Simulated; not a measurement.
Starting geometry of a relaxation: HfCl3(OH), start shape: square pyramidal with the centre at the apex.

```xyz
6

Hf     0.0000     0.4246     0.7945
Cl     2.4387     0.4246    -0.3427
Cl     0.0000     2.8633    -0.3427
Cl    -2.4387     0.4246    -0.3427
O      0.0000    -1.6971    -0.1949
H      0.0000    -2.4401     0.4286
```
Charge 0, spin multiplicity 1.

Calculation: PBE0/def2-TZVP with def2 ECPs, restricted.

After 16 energy evaluations the energy has fallen by 147.9 kcal/mol and the intended bonds are there, in a shape that is tetrahedral. The end point (C3v): minimum.

Final distances Hf1–Cl2 2.338 Å, Hf1–Cl3 2.338 Å, Hf1–Cl4 2.338 Å, Hf1–O5 1.882 Å; angles at Hf1 109, 109, 109, 110, 110, 110°.

Spin–orbit coupling is left out, which matters for heavy atoms. Bonds are judged by distance (1.2 times the sum of covalent radii, 1.32 for bridging hydrogen, 1.5 where pieces are held stiffly; atoms across a flat four-ring of two O, N, S or halogen bridges, and doubly bridged s-block atoms, are not joined).

The first relaxation and Hessian took very roughly 6 core-minutes.
